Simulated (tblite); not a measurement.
C5H15BOSi.
Atom-mapped SMILES: `[CH3:1][C@@H:2]1[CH2:3][O+:4]([CH3:5])[B@H-:6]1[CH2:7][SiH3:8]` (hydrogens: H9, H10, H11 on C1; H12 on C2; H13, H14 on C3; H15, H16, H17 on C5; H18 on B6; H19, H20 on C7; H21, H22, H23 on Si8)

Computed with GFN2-xTB (tblite), gas phase: L-BFGS steps from a force-field or distance-geometry start until the largest atomic force falls under 0.01 eV/Å.

Step 60: E = -689.9885 eV
```
atom  x, y, z in Å  |  force x, y, z in eV/Å
C1     -1.8317    1.7342    0.7490    0.003  -0.012   0.014
C2     -1.1194    0.8379   -0.2533    0.083   0.047   0.023
C3     -1.7760   -0.5238   -0.4632    0.023   0.047  -0.009
O4     -0.5666   -1.2777   -0.6536   -0.006   0.009   0.013
C5     -0.5550   -2.5798   -0.1181    0.011  -0.001   0.000
B6      0.2745    0.0566    0.1106    0.002  -0.008   0.012
C7      1.6023    0.3855   -0.7354   -0.069  -0.030  -0.004
Si8     3.1138    0.8999    0.2879   -0.035   0.002  -0.025
H9     -1.8496    1.2792    1.7363   -0.002  -0.026   0.018
H10    -2.8588    1.9265    0.4363   -0.010   0.007   0.018
H11    -1.3172    2.6891    0.8262    0.026  -0.032   0.005
H12    -1.0614    1.3741   -1.2027   -0.033  -0.026  -0.051
H13    -2.4351   -0.6455   -1.3298   -0.027  -0.023   0.010
H14    -2.2903   -0.8569    0.4442   -0.029   0.008  -0.032
H15    -0.7021   -2.5664    0.9672   -0.015  -0.011  -0.011
H16     0.4185   -3.0153   -0.3396    0.011   0.010  -0.004
H17    -1.3408   -3.1805   -0.5866    0.022   0.000   0.008
H18     0.4009   -0.2917    1.2378   -0.006   0.032  -0.030
H19     1.3918    1.1624   -1.4734    0.026  -0.008  -0.004
H20     1.8756   -0.4953   -1.3214    0.023   0.002   0.007
H21     3.9923   -0.2518    0.5271    0.003  -0.043   0.032
H22     2.7184    1.4554    1.5819    0.009   0.038   0.041
H23     3.9113    1.9106   -0.4176   -0.009   0.016  -0.031
```

Step 61: E = -689.9899 eV
```
atom  x, y, z in Å  |  force x, y, z in eV/Å
C1     -1.8311    1.7285    0.7562    0.009  -0.019   0.013
C2     -1.1187    0.8401   -0.2537    0.082   0.061   0.019
C3     -1.7759   -0.5211   -0.4711    0.037   0.066  -0.005
O4     -0.5659   -1.2756   -0.6553    0.004   0.030   0.005
C5     -0.5557   -2.5746   -0.1149    0.009  -0.009   0.001
B6      0.2758    0.0567    0.1088   -0.033   0.000   0.014
C7      1.6045    0.3810   -0.7380   -0.087  -0.036   0.005
Si8     3.1141    0.9015    0.2842   -0.037  -0.005  -0.010
H9     -1.8422    1.2646    1.7390   -0.011  -0.021   0.035
H10    -2.8600    1.9178    0.4488   -0.020   0.004   0.014
H11    -1.3232    2.6866    0.8406    0.037  -0.048  -0.008
H12    -1.0624    1.3831   -1.1995   -0.028  -0.032  -0.048
H13    -2.4287   -0.6384   -1.3439   -0.019  -0.028   0.041
H14    -2.2940   -0.8576    0.4333   -0.041   0.020  -0.054
H15    -0.7149   -2.5602    0.9680   -0.017   0.002   0.014
H16     0.4215   -3.0063   -0.3235    0.029  -0.008  -0.014
H17    -1.3344   -3.1782   -0.5894    0.006  -0.027  -0.009
H18     0.3974   -0.2899    1.2375    0.011   0.032  -0.040
H19     1.3933    1.1519   -1.4820    0.032  -0.011  -0.004
H20     1.8771   -0.5056   -1.3154    0.027   0.007  -0.002
H21     3.9875   -0.2523    0.5355   -0.002  -0.031   0.035
H22     2.7136    1.4717    1.5707    0.015   0.032   0.037
H23     3.9174    1.9032   -0.4263   -0.003   0.021  -0.039
```

Step 62: E = -689.9916 eV
```
atom  x, y, z in Å  |  force x, y, z in eV/Å
C1     -1.8301    1.7202    0.7664    0.013  -0.022   0.012
C2     -1.1160    0.8444   -0.2540    0.044   0.058   0.005
C3     -1.7747   -0.5157   -0.4817    0.043   0.068   0.001
O4     -0.5647   -1.2724   -0.6573    0.018   0.048  -0.005
C5     -0.5565   -2.5678   -0.1105    0.005  -0.015   0.001
B6      0.2767    0.0566    0.1063   -0.064   0.011   0.008
C7      1.6056    0.3740   -0.7417   -0.071  -0.032   0.013
Si8     3.1133    0.9033    0.2789   -0.030  -0.012   0.017
H9     -1.8321    1.2444    1.7434   -0.021  -0.013   0.047
H10    -2.8618    1.9048    0.4659   -0.025  -0.001   0.012
H11    -1.3315    2.6824    0.8604    0.052  -0.060  -0.019
H12    -1.0638    1.3958   -1.1955   -0.015  -0.035  -0.034
H13    -2.4193   -0.6284   -1.3621   -0.008  -0.027   0.069
H14    -2.2994   -0.8574    0.4174   -0.052   0.040  -0.071
H15    -0.7327   -2.5516    0.9692   -0.017   0.015   0.034
H16     0.4261   -2.9942   -0.3011    0.041  -0.023  -0.023
H17    -1.3251   -3.1760   -0.5935   -0.006  -0.053  -0.026
H18     0.3931   -0.2876    1.2360    0.032   0.028  -0.035
H19     1.3962    1.1373   -1.4939    0.031  -0.018  -0.003
H20     1.8794   -0.5196   -1.3075    0.028   0.013  -0.011
H21     3.9802   -0.2535    0.5481   -0.018  -0.003   0.035
H22     2.7075    1.4948    1.5556    0.025   0.017   0.017
H23     3.9249    1.8931   -0.4389   -0.005   0.016  -0.042
```

Task: Estimate the geometry and energy of step 63. (The exact step hangs on the optimiser's Hessian estimate; all steps are aligned on step 62, rigid shifts and turns removed.)

Result: E = -689.9936 eV, largest force 0.109 eV/Å
```
atom  x, y, z in Å  |  force x, y, z in eV/Å
C1     -1.8284    1.7118    0.7771    0.010  -0.022   0.012
C2     -1.1129    0.8503   -0.2547   -0.017   0.033  -0.014
C3     -1.7729   -0.5088   -0.4917    0.034   0.045   0.008
O4     -0.5636   -1.2683   -0.6591    0.027   0.050  -0.009
C5     -0.5563   -2.5611   -0.1062   -0.001  -0.015  -0.003
B6      0.2762    0.0565    0.1025   -0.074   0.023  -0.004
C7      1.6055    0.3656   -0.7460   -0.025  -0.017   0.019
Si8     3.1107    0.9043    0.2740   -0.016  -0.013   0.042
H9     -1.8225    1.2238    1.7480   -0.027  -0.006   0.049
H10    -2.8625    1.8934    0.4832   -0.028  -0.008   0.009
H11    -1.3379    2.6769    0.8816    0.068  -0.057  -0.026
H12    -1.0676    1.4086   -1.1928    0.006  -0.028  -0.015
H13    -2.4105   -0.6190   -1.3779   -0.001  -0.018   0.076
H14    -2.3053   -0.8560    0.4011   -0.056   0.061  -0.071
H15    -0.7498   -2.5435    0.9704   -0.015   0.028   0.037
H16     0.4322   -2.9806   -0.2794    0.043  -0.032  -0.026
H17    -1.3135   -3.1756   -0.5984   -0.009  -0.063  -0.034
H18     0.3883   -0.2841    1.2329    0.051   0.020  -0.017
H19     1.4005    1.1213   -1.5071    0.023  -0.026  -0.002
H20     1.8825   -0.5347   -1.2995    0.022   0.017  -0.019
H21     3.9708   -0.2554    0.5629   -0.037   0.031   0.030
H22     2.7015    1.5188    1.5406    0.032  -0.002  -0.005
H23     3.9308    1.8828   -0.4514   -0.011   0.000  -0.040
```

The energy changes by -0.0020 eV. The first-order estimate −F·Δx gives -0.0027 eV and the mean of the old and new forces, exact on a quadratic surface, -0.0020 eV. The step makes an angle of 83° with the force vector and moves no atom by more than 0.029 Å.

The cost below is that of the whole relaxation. Hardware: one thread, Arm Neoverse N1 (aarch64), no GPU, shared host with 64 logical CPUs at a one-minute load of 59. Cost: 2.9 s.
